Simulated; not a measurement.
C4H7O (SMILES [CH]1CCOC1), doublet, geometry from GFN2-xTB. Base run: MP2/6-31G*.

The program was given this input:
Input:
```yaml
crystal:
  periodic: [false, false, false]
  atoms:
    - {symbol: C, position_ang: [0.39615140, -1.17435019, -0.08488802]}
    - {symbol: C, position_ang: [1.24097810, -0.03210821, 0.32662047]}
    - {symbol: C, position_ang: [0.19419249, 1.08466725, 0.46820673]}
    - {symbol: O, position_ang: [-0.88767801, 0.72850739, -0.37076340]}
    - {symbol: C, position_ang: [-0.95889722, -0.68402581, -0.41439081]}
    - {symbol: H, position_ang: [0.71474834, -2.19101429, -0.17726762]}
    - {symbol: H, position_ang: [1.78917659, -0.20931134, 1.25589251]}
    - {symbol: H, position_ang: [1.98423700, 0.21871540, -0.44345930]}
    - {symbol: H, position_ang: [0.54855254, 2.06541774, 0.14884975]}
    - {symbol: H, position_ang: [-0.14825554, 1.15023996, 1.51220609]}
    - {symbol: H, position_ang: [-1.30758986, -0.97637199, -1.41435287]}
    - {symbol: H, position_ang: [-1.71399345, -1.05083300, 0.31094843]}
basis:
  gaussian:
    orbitals: 6-31G*
magnetization: {spin_polarized: true, initial_magnetization: 1}
correlation: {method: mp2}
```

The base run was repeated with changes; each row names its change, and settings that it needs were set with it.

```tsv
change	ΔE vs base (kcal/mol)	SCF-reference <S^2>
base	0.000	0.764
charge = 1; multiplicity = 3	223.5	2.029
charge = 1; multiplicity = 1	174.2	0.000
charge = 0; multiplicity = 6	473.3	8.783
charge = 2; multiplicity = 2	530.8	0.763
charge = -1; multiplicity = 1	40.26	0.000
charge = 0; multiplicity = 4	206.5	3.774
```

All states are at the same geometry, so the differences are vertical. Another spin state of an ion may lie lower. Anions depend strongly on diffuse functions, and one that lies above the neutral species isn't bound at this level. A row whose <S^2> is well above S(S+1) is a mixture of spin states.
